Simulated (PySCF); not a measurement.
## NMR problem set

Method: shieldings: GIAO PBE0/pcSseg-1, GFN2-xTB geometry, in PySCF (non-relativistic, single conformer, averaged over atoms made equivalent by symmetry, fast rotation or ring inversion, in vacuum).

References, each an isolated molecule treated in the same way: TMS for $^{1}$H and $^{13}$C. Where no couplings were computed, multiplicities follow the n + 1 count of equivalent neighbours, and m marks all less simple cases (inequivalent or close neighbours, rings, F or P nearby). Acid and N–H amide carbonyl carbons lie up to 10 ppm further downfield in solution (hydrogen bonding). Shifts are as computed. Against solution values, carbons near 30 ppm lie about +3 ppm off and those near 130 ppm about +5 ppm. Of 1211 compounds with measured shifts, 218 miss one by over three times the rms of a fit or turn the order of signals round; such compounds aren't used in these exercises. OH and NH positions are gas-phase values without hydrogen bonding to other molecules.

Task: C₄H₁₀OSi. $^{1}$H NMR (500 MHz, computed): δ 6.36 (m, 1H), 5.25 (m, 1H), 5.19 (m, 1H), 4.86 (t, 2H), 3.81 (s, 3H), 1.67 (m, 2H). $^{13}$C{$^{1}$H} NMR (computed): δ 144.2, 119.1, 54.5, 26.6. Give a structure.

Result: `InChI=1S/C4H10OSi/c1-3-4-6-5-2/h3H,1,4,6H2,2H3`. The formula gives 1 degree of unsaturation (no ring in the answer). 4 carbon signals for 4 carbons: no two carbons are equivalent. Carbon types of the structure: 1 × CH, 2 × CH2, 1 × CH3, leaving 2 H on heteroatoms. δC 144.2: alkene CH; an sp2 carbon of a C=C bond. δC 119.1: terminal =CH2 carbon; an sp2 carbon of a C=C bond. δH 6.36: hydrogen on an alkene CH; attached to an sp2 carbon and in the plane of the double bond. δH 1.67: hydrogen on an allylic sp3 CH2 bonded to Si; allylic position.

The data come from this structure; uniqueness wasn't tested.

Task: C₆H₉NOSi. $^{1}$H NMR (500 MHz, computed): δ 8.12 (d, 1H), 7.12 (m, 1H), 6.09 (m, 1H), 6.06 (br, 1H), 4.81 (m, 2H), 4.69 (m, 1H), 3.96 (m, 2H). $^{13}$C{$^{1}$H} NMR (computed): δ 159.0, 156.4, 153.8, 122.2, 95.1, 38.4. Identify the compound.

Result: SMILES O=CNC1=C[SiH2]C=CC1. Rings plus π bonds: 4 (1 ring in the answer). 6 carbon signals for 6 carbons: no two carbons are equivalent. Carbon types of the structure: 1 × C, 4 × CH, 1 × CH2, leaving 3 H on heteroatoms. δC 159.0: amide carbonyl carbon; lone-pair donation from the attached heteroatom keeps it upfield of a ketone carbonyl. δC 156.4: alkene carbon bearing nitrogen; an sp2 carbon further deshielded by the attached heteroatom. δC 153.8, 122.2: alkene CH; the olefinic region. δC 95.1: β carbon of an enol-ether or enamine type C=C; the O or N lone pair pushes π density onto this β carbon and shields it.

The data come from this structure; uniqueness wasn't tested.

Task: C₈H₁₄Si. $^{1}$H NMR (500 MHz, computed): δ 5.70 (br s, 1H), 5.36 (br s, 1H), 4.21 (m, 1H), 4.12 (m, 1H), 1.88 (s, 1H), 1.84 (s, 3H), 1.53 (s, 3H), 0.19 (m, 3H). $^{13}$C{$^{1}$H} NMR (computed): δ 152.0 (C), 120.2 (CH2), 94.6 (C), 79.2 (CH), 30.5 (C), 25.1 (CH3), 23.1 (CH3), -8.6 (CH3). What is it?

Result: SMILES C#C[C@@](C)([SiH2]C)C(=C)C. Rings plus π bonds: 3 (no ring in the answer). 8 carbon signals for 8 carbons: no two carbons are equivalent. Carbon types of the structure: 3 × C, 1 × CH, 1 × CH2, 3 × CH3, leaving 2 H on heteroatoms. δC 152.0: fully substituted alkene carbon; an sp2 carbon of a C=C bond. δC 120.2: terminal =CH2 carbon; as expected for a trigonal carbon in a double bond. δC 94.6: alkyne carbon; sp carbons lie upfield of alkene carbons because the cylindrical π system leaves one tensor component strongly shielded. δC 79.2: terminal alkyne carbon; sp carbons lie upfield of alkene carbons because the cylindrical π system leaves one tensor component strongly shielded.

The data come from this structure; uniqueness wasn't tested.

Timing: 3 timed runs behind this (PBE0/pcSseg-1 NMR shielding; inputs of 16 to 23 atoms) needed 23 s to 2 min of wall time each, on one thread of Arm Neoverse N1 or Arm Neoverse V1. The hosts were shared, so the times are rough.
